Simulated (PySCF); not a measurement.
Species: CH4BBrS.
Atom-mapped SMILES: `[CH3:1][S:2][BH:3][Br:4]` (hydrogens: H5, H6, H7 on C1; H8 on B3)

Cartesian coordinates in Å at the PBE0-D3(BJ)/def2-SVP level; atoms count from 1:
```
atom  x, y, z in Å
C1    -1.0759    0.5609    0.4447
S2     0.0085   -0.4838   -0.5655
B3     1.5991   -0.4154    0.1988
Br4    1.9919    0.5935    1.7744
H5    -2.0705    0.5295   -0.0181
H6    -1.1341    0.1773    1.4717
H7    -0.7090    1.5955    0.4616
H8     2.4784   -1.0489   -0.3211
```

Method used: PBE0-D3(BJ)/def2-SVP geometry optimisation, gas phase in PySCF 2.14.0.

Masses are those of the commonest isotopes; rigid-rotor values at the optimised geometry. The values belong to one conformer with, in the numbering `[CH3:1][S:2][BH:3][Br:4]`, C1–S2–B3–Br4 0°.

(1) What are A, B and C (MHz)?

(2) Classify the top.

(3) Is it planar, by Δ = Ic − Ia − Ib?

(4) Give the other two planar moments, Paa and Pbb, and the rms extents of the mass along the axes.

(5) Predict some low-J microwave lines.

(6) Estimate the classical rotational partition function at 50 K, 200 K and 298.15 K.

Results:

(1) Ia = 56.84, Ib = 300.59, Ic = 354.19 u·Å²; 505379 MHz·u·Å²/I gives A = 8892, B = 1681, C = 1427 MHz.

(2) A near-prolate asymmetric top: κ = (2 × 1681 − 8892 − 1427)/(8892 − 1427) = -0.93.

(3) Not planar: Δ = Ic − Ia − Ib = -3.24 u·Å². For a rigid frame Δ = −2 Σ m c², so Σ m c² = 1.62 u·Å² lies off the ab plane, practically all of it from hydrogen. The atom farthest from that plane is 0.90 Å away.

(4) Paa = Σ m a² = (Ib + Ic − Ia)/2 = 298.98 and Pbb = Σ m b² = (Ia + Ic − Ib)/2 = 55.22 u·Å². With the mass M = 137.93 u, the rms extents √(P/M) along a, b and c are 1.47, 0.63, 0.11 Å.

(5) The dipole components are |μa| = 0.83 D, |μb| = 1.42 D, |μc| = 0.00 D; the mirror of this Cs structure is the ab plane, so μc vanishes by symmetry and there are no c-type lines. The squared components, which scale the intensities, stand as 0.34 : 1.00 (a : b). Some lines, for components of 0.1 D or more:

```json
{"type": "b", "branch": "R", "J(Ka,Kc)": "3(0,3) ← 2(1,2)", "MHz": "2335", "lower level (cm⁻¹)": "0.543"}
{"type": "b", "branch": "R", "J(Ka,Kc)": "4(0,4) ← 3(1,3)", "MHz": "5763", "lower level (cm⁻¹)": "0.841"}
{"type": "a", "branch": "R", "J(Ka,Kc)": "2(1,2) ← 1(1,1)", "MHz": "5962", "lower level (cm⁻¹)": "0.344"}
{"type": "a", "branch": "R", "J(Ka,Kc)": "3(1,3) ← 2(1,2)", "MHz": "8939", "lower level (cm⁻¹)": "0.543"}
{"type": "b", "branch": "R", "J(Ka,Kc)": "5(0,5) ← 4(1,4)", "MHz": "9262", "lower level (cm⁻¹)": "1.239"}
{"type": "a", "branch": "R", "J(Ka,Kc)": "3(0,3) ← 2(0,2)", "MHz": "9298", "lower level (cm⁻¹)": "0.311"}
{"type": "a", "branch": "R", "J(Ka,Kc)": "3(2,1) ← 2(2,0)", "MHz": "9351", "lower level (cm⁻¹)": "1.290"}
{"type": "a", "branch": "R", "J(Ka,Kc)": "3(1,2) ← 2(1,1)", "MHz": "9702", "lower level (cm⁻¹)": "0.569"}
{"type": "b", "branch": "R", "J(Ka,Kc)": "1(1,1) ← 0(0,0)", "MHz": "10318", "lower level (cm⁻¹)": "0.000"}
{"type": "a", "branch": "R", "J(Ka,Kc)": "4(2,2) ← 3(2,1)", "MHz": "12493", "lower level (cm⁻¹)": "1.602"}
{"type": "a", "branch": "R", "J(Ka,Kc)": "5(1,5) ← 4(1,4)", "MHz": "14877", "lower level (cm⁻¹)": "1.239"}
{"type": "b", "branch": "Q", "J(Ka,Kc)": "5(2,3) ← 5(1,4)", "MHz": "20362", "lower level (cm⁻¹)": "1.862"}
{"type": "b", "branch": "Q", "J(Ka,Kc)": "4(2,2) ← 4(1,3)", "MHz": "20852", "lower level (cm⁻¹)": "1.323"}
{"type": "b", "branch": "R", "J(Ka,Kc)": "5(1,5) ← 4(0,4)", "MHz": "21024", "lower level (cm⁻¹)": "1.033"}
{"type": "b", "branch": "Q", "J(Ka,Kc)": "2(2,1) ← 2(1,2)", "MHz": "22394", "lower level (cm⁻¹)": "0.543"}
{"type": "b", "branch": "R", "J(Ka,Kc)": "3(2,1) ← 2(1,2)", "MHz": "31751", "lower level (cm⁻¹)": "0.543"}
{"type": "b", "branch": "R", "J(Ka,Kc)": "5(2,4) ← 4(1,3)", "MHz": "36279", "lower level (cm⁻¹)": "1.323"}
{"type": "b", "branch": "R", "J(Ka,Kc)": "5(2,3) ← 4(1,4)", "MHz": "39052", "lower level (cm⁻¹)": "1.239"}
{"type": "b", "branch": "R", "J(Ka,Kc)": "3(3,1) ← 2(2,0)", "MHz": "46009", "lower level (cm⁻¹)": "1.290"}
{"type": "b", "branch": "Q", "J(Ka,Kc)": "5(4,1) ← 5(3,2)", "MHz": "51340", "lower level (cm⁻¹)": "3.759"}
{"type": "b", "branch": "Q", "J(Ka,Kc)": "4(4,0) ← 4(3,1)", "MHz": "51350", "lower level (cm⁻¹)": "3.240"}
{"type": "b", "branch": "Q", "J(Ka,Kc)": "4(4,1) ← 4(3,2)", "MHz": "51350", "lower level (cm⁻¹)": "3.240"}
{"type": "b", "branch": "R", "J(Ka,Kc)": "5(4,1) ← 4(3,2)", "MHz": "66906", "lower level (cm⁻¹)": "3.240"}
```

(6) Point group Cs, symmetry number σ = 1; q = (√π/σ)·√((kT/h)³/(ABC)), k/h = 20836.6 MHz/K: 12900 at 50 K, 103000 at 200 K, 188000 at 298.15 K.

PBE0-D3(BJ)/def2-SVP frequencies: not computed here. No vibrational averaging or centrifugal distortion is included, and the geometry carries the error of its method. A rigid rotor knows nothing of internal rotation, which can split or shift real lines. Quadrupole hyperfine structure (11B, 79Br) is left out.

Hardware: one thread, Intel Xeon Platinum 8488C (x86_64), no GPU, shared host. Cost: 19 s, 0.41 GiB resident at most. That covers the optimisation of the geometry.
